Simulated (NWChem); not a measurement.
System: AlH$_{2}$SClF$_{2}$; SMILES of its parts S.[Cl][Al]([F])[F]

NWChem input:

```
start job
memory heap 200 mb stack 900 mb global 1100 mb
geometry units angstroms noautosym nocenter noautoz
  Al     0.604294     0.266181    -0.013159
  F      1.423875     0.089022    -1.442657
  F      1.427962    -0.118641     1.375399
  Cl    -0.892808     1.755272     0.128334
  S     -0.830504    -1.780090    -0.192915
  H      0.123030    -2.706723     0.043727
  H     -1.304638    -1.811989     1.070227
end
basis spherical
  * library def2-tzvp
end
dft
  xc b3lyp
  iterations 150
  semidirect filesize 400000000
end
property
  efieldgrad
end
task dft property
```

Excerpt of the output:

```
             Northwest Computational Chemistry Package (NWChem) 7.3.0
             --------------------------------------------------------

                             Geometry "geometry" -> ""
                             -------------------------

 Output coordinates in angstroms (scale by  1.889725989 to convert to a.u.)

  No.       Tag          Charge          X              Y              Z
 ---- ---------------- ---------- -------------- -------------- --------------
    1 Al                  13.0000     0.60429400     0.26618100    -0.01315900
    2 F                    9.0000     1.42387500     0.08902200    -1.44265700
    3 F                    9.0000     1.42796200    -0.11864100     1.37539900
    4 Cl                  17.0000    -0.89280800     1.75527200     0.12833400
    5 S                   16.0000    -0.83050400    -1.78009000    -0.19291500
    6 H                    1.0000     0.12303000    -2.70672300     0.04372700
    7 H                    1.0000    -1.30463800    -1.81198900     1.07022700

 Effective nuclear repulsion energy (a.u.)     354.3726028958

                              NWChem Property Module
                              ----------------------

  itol2e modified to match energy
  convergence criterion.

                                 NWChem DFT Module
                                 -----------------

 Summary of "ao basis" -> "ao basis" (spherical)
 ------------------------------------------------------------------------------
       Tag                 Description            Shells   Functions and Types
 ---------------- ------------------------------  ------  ---------------------
 Al                        def2-tzvp                13       37   5s5p2d1f
 F                         def2-tzvp                11       31   5s3p2d1f
 Cl                        def2-tzvp                13       37   5s5p2d1f
 S                         def2-tzvp                13       37   5s5p2d1f
 H                         def2-tzvp                 4        6   3s1p

  itol2e modified to match energy
  convergence criterion.

            General Information
            -------------------
          SCF calculation type: DFT
          Wavefunction type:  closed shell.
          No. of atoms     :     7
          No. of electrons :    66
           Alpha electrons :    33
            Beta electrons :    33
          Charge           :     0
          Spin multiplicity:     1
          Use of symmetry is: off; symmetry adaption is: off
          Maximum number of iterations: 150
          AO basis - number of functions:   185
                     number of shells:    69
          Convergence on energy requested:  1.00D-07
          Convergence on density requested:  1.00D-05
          Convergence on gradient requested:  5.00D-04

              XC Information
              --------------
                         B3LYP Method XC Potential
                     Hartree-Fock (Exact) Exchange  0.200
                        Slater Exchange Functional  0.800 local
                    Becke 1988 Exchange Functional  0.720 non-local
              Lee-Yang-Parr Correlation Functional  0.810
                  VWN I RPA Correlation Functional  0.190 local

             Grid Information
             ----------------
          Grid used for XC integration:  fine
          Radial quadrature: Mura-Knowles
          Angular quadrature: Lebedev.
          Tag              B.-S. Rad. Rad. Pts. Rad. Cut. Ang. Pts.
          ---              ---------- --------- --------- ---------
          Al                  1.25      123          10.0       770
          F                   0.50       70          11.0       590
          Cl                  1.00      123          12.0       770
          S                   1.00      123          10.0       770
          H                   0.35       60          12.0       590
          Grid pruning is: on
          Number of quadrature shells:   629
          Spatial weights used:  Erf1

      Superposition of Atomic Density Guess
      -------------------------------------

 Sum of atomic energies:       -1298.66778896

      Non-variational initial energy
      ------------------------------

 Total energy =   -1299.335653
 1-e energy   =   -2506.784634
 2-e energy   =     853.076378
 HOMO         =      -0.377544
 LUMO         =      -0.007312

------------------------------------------------------------
EAF file 0: "./job.aoints.0" size=385875968 bytes
------------------------------------------------------------
               write      read    awrite     aread      wait
               -----      ----    ------     -----      ----
     calls:      736         0         0         0         0
   data(b): 3.86e+08  0.00e+00  0.00e+00  0.00e+00
   time(s): 0.00e+00  0.00e+00  0.00e+00  0.00e+00  0.00e+00
rate(mb/s): 0.00e+00  0.00e+00
------------------------------------------------------------

   convergence    iter        energy       DeltaE   RMS-Dens  Diis-err
 ---------------- ----- ----------------- --------- --------- ---------
 d= 0,ls=0.0,diis     1  -1301.9912151546 -1.66D+03  6.44D-03  2.20D+00
 d= 0,ls=0.0,diis     2  -1301.8823870397  1.09D-01  3.97D-03  3.31D+00
 d= 0,ls=0.0,diis     3  -1302.1293293301 -2.47D-01  7.62D-04  2.07D-01
 d= 0,ls=0.0,diis     4  -1302.1423625291 -1.30D-02  3.31D-04  8.54D-03
 d= 0,ls=0.0,diis     5  -1302.1434161641 -1.05D-03  7.39D-05  5.63D-04
  Resetting Diis
 d= 0,ls=0.0,diis     6  -1302.1434682641 -5.21D-05  2.02D-05  4.93D-05
 d= 0,ls=0.0,diis     7  -1302.1434737276 -5.46D-06  7.01D-06  2.40D-06
 d= 0,ls=0.0,diis     8  -1302.1434734485  2.79D-07  4.00D-06  6.34D-06
 d= 0,ls=0.0,diis     9  -1302.1434739122 -4.64D-07  5.20D-07  2.50D-08
 d= 0,ls=0.0,diis    10  -1302.1434739145 -2.26D-09  1.07D-07  1.14D-09

         Total DFT energy =    -1302.143473914480
      One electron energy =    -2510.866285126112
           Coulomb energy =      948.878620140050
    Exchange-Corr. energy =      -94.528411824210
 Nuclear repulsion energy =      354.372602895792

 Numeric. integr. density =       66.000000394569

                       DFT Final Molecular Orbital Analysis
                       ------------------------------------

 Vector   31  Occ=2.000000D+00  E=-3.550359D-01
              MO Center= -4.7D-01, -5.8D-01, -1.1D-02, r^2= 4.6D+00
   Bfn.  Coefficient  Atom+Function         Bfn.  Coefficient  Atom+Function
  ----- ------------  ---------------      ----- ------------  ---------------
   151      0.273649  5 S  px               152      0.266004  5 S  py
   114     -0.243217  4 Cl px               154      0.170237  5 S  px
   155      0.171048  5 S  py                75      0.156900  3 F  py
   117     -0.150961  4 Cl px               153      0.140273  5 S  pz
    44      0.126315  2 F  py                78      0.125816  3 F  py

 Vector   32  Occ=2.000000D+00  E=-3.251489D-01
              MO Center= -8.1D-01,  1.4D+00,  1.0D-01, r^2= 2.2D+00
   Bfn.  Coefficient  Atom+Function         Bfn.  Coefficient  Atom+Function
  ----- ------------  ---------------      ----- ------------  ---------------
   115      0.377279  4 Cl py               114      0.331058  4 Cl px
   118      0.253233  4 Cl py               117      0.220076  4 Cl px
   112      0.184807  4 Cl py               111      0.160334  4 Cl px
   106     -0.149723  4 Cl py               105     -0.130339  4 Cl px
   152      0.122760  5 S  py               151      0.079352  5 S  px

 Vector   33  Occ=2.000000D+00  E=-3.226952D-01
              MO Center= -7.7D-01,  1.6D+00,  1.2D-01, r^2= 1.6D+00
   Bfn.  Coefficient  Atom+Function         Bfn.  Coefficient  Atom+Function
  ----- ------------  ---------------      ----- ------------  ---------------
   116      0.513676  4 Cl pz               119      0.342047  4 Cl pz
   113      0.250652  4 Cl pz               107     -0.202990  4 Cl pz
   110     -0.093384  4 Cl pz                74      0.058760  3 F  px
    43     -0.057422  2 F  px                75     -0.049413  3 F  py
    77      0.045120  3 F  px                46     -0.044133  2 F  px

[...]

          -----------------------
          Electric field gradient
          -----------------------

 1 a.u. = 0.324123 10**(16) esu/cm**3  ( or statvolts/cm**2 ) = 0.97174 10**(22) v/m**2

 ------------------------------------------------------------
   Atom      X         Y         Z
 ------------------------------------------------------------
    1 Al   1.14195   0.50301  -0.02487
 ------------------------------------------------------------

 Electric field gradient in molecular frame (a.u.)
         XX             YY             ZZ             XY             XZ             YZ
 ------------------------------------------------------------------------------------------
       -0.051862      -0.390019       0.441881      -0.426436      -0.041312      -0.057313

 Principal components (a.u.) and orientation
 of principal axis w.r.t. absolute frame                      Asymmetry parameter eta
 --------------------------------------------------------------------------------------
       -0.684102       0.446329       0.237773                       0.304860

        0.560891      -0.042972       0.826774
        0.825520      -0.046480      -0.562456
        0.062598       0.997994       0.009404

 ------------------------------------------------------------
   Atom      X         Y         Z
 ------------------------------------------------------------
    2 F    2.69073   0.16823  -2.72623
 ------------------------------------------------------------

 Electric field gradient in molecular frame (a.u.)
         XX             YY             ZZ             XY             XZ             YZ
 ------------------------------------------------------------------------------------------
        0.100850       0.257472      -0.358322       0.000014       0.416640      -0.139987

 Principal components (a.u.) and orientation
 of principal axis w.r.t. absolute frame                      Asymmetry parameter eta
 --------------------------------------------------------------------------------------
       -0.621081       0.389963       0.231118                       0.255755

       -0.495158       0.703775       0.509431
        0.136716      -0.515936       0.845647
        0.857979       0.488376       0.159252

 ------------------------------------------------------------
   Atom      X         Y         Z
 ------------------------------------------------------------
    3 F    2.69846  -0.22420   2.59913
 ------------------------------------------------------------

 Electric field gradient in molecular frame (a.u.)
         XX             YY             ZZ             XY             XZ             YZ
 ------------------------------------------------------------------------------------------
        0.102044       0.219295      -0.321339       0.068203      -0.401476       0.232309

 Principal components (a.u.) and orientation
 of principal axis w.r.t. absolute frame                      Asymmetry parameter eta
 --------------------------------------------------------------------------------------
       -0.628485       0.380867       0.247617                       0.212018

        0.483150       0.665067       0.569432
       -0.267327      -0.507265       0.819279
        0.833728      -0.548059      -0.067294

 ------------------------------------------------------------
   Atom      X         Y         Z
 ------------------------------------------------------------
    4 Cl  -1.68716   3.31698   0.24252
 ------------------------------------------------------------

 Electric field gradient in molecular frame (a.u.)
         XX             YY             ZZ             XY             XZ             YZ
 ------------------------------------------------------------------------------------------
       -0.443159      -0.380599       0.823758       0.981912       0.120172      -0.107633

 Principal components (a.u.) and orientation
 of principal axis w.r.t. absolute frame                      Asymmetry parameter eta
 --------------------------------------------------------------------------------------
       -1.405944       0.835562       0.570382                       0.188614

        0.716566       0.068268       0.694171
       -0.693782      -0.033128       0.719423
       -0.072110       0.997117      -0.023625

 ------------------------------------------------------------
   Atom      X         Y         Z
 ------------------------------------------------------------
    5 S   -1.56942  -3.36388  -0.36456
 ------------------------------------------------------------

 Electric field gradient in molecular frame (a.u.)
         XX             YY             ZZ             XY             XZ             YZ
 ------------------------------------------------------------------------------------------
        0.024345       0.315699      -0.340044       1.585227       1.284472       0.260291

 Principal components (a.u.) and orientation
 of principal axis w.r.t. absolute frame                      Asymmetry parameter eta
 --------------------------------------------------------------------------------------
        2.227605      -1.899195      -0.328409                       0.705146

        0.677478       0.722691       0.136899
        0.616367      -0.456222      -0.641836
        0.401393      -0.519210       0.754523

 ------------------------------------------------------------
   Atom      X         Y         Z
 ------------------------------------------------------------
    6 H    0.23249  -5.11496   0.08263
 ------------------------------------------------------------

 Electric field gradient in molecular frame (a.u.)
         XX             YY             ZZ             XY             XZ             YZ
 ------------------------------------------------------------------------------------------
       -0.052607      -0.041963       0.094570       0.168501      -0.031327       0.044032

 Principal components (a.u.) and orientation
 of principal axis w.r.t. absolute frame                      Asymmetry parameter eta
 --------------------------------------------------------------------------------------
       -0.224721       0.125549       0.099172                       0.117379

        0.705166       0.593155      -0.388469
       -0.689742       0.700815      -0.181975
        0.164305       0.396265       0.903315

 ------------------------------------------------------------
   Atom      X         Y         Z
 ------------------------------------------------------------
    7 H   -2.46541  -3.42416   2.02244
 ------------------------------------------------------------

 Electric field gradient in molecular frame (a.u.)
         XX             YY             ZZ             XY             XZ             YZ
 ------------------------------------------------------------------------------------------
        0.071300       0.109355      -0.180655       0.009275       0.115227       0.011125

 Principal components (a.u.) and orientation
 of principal axis w.r.t. absolute frame                      Asymmetry parameter eta
 --------------------------------------------------------------------------------------
       -0.225551       0.125862       0.099689                       0.116036

       -0.361210       0.732572      -0.576945
       -0.020963       0.612182       0.790439
        0.932249       0.297609      -0.205769
```

Level: B3LYP/def2-TZVP. Coordinates come from a B3LYP/6-31G* (spherical d) optimisation. NWChem prints the field gradient with the sign opposite to the second derivative of the potential.
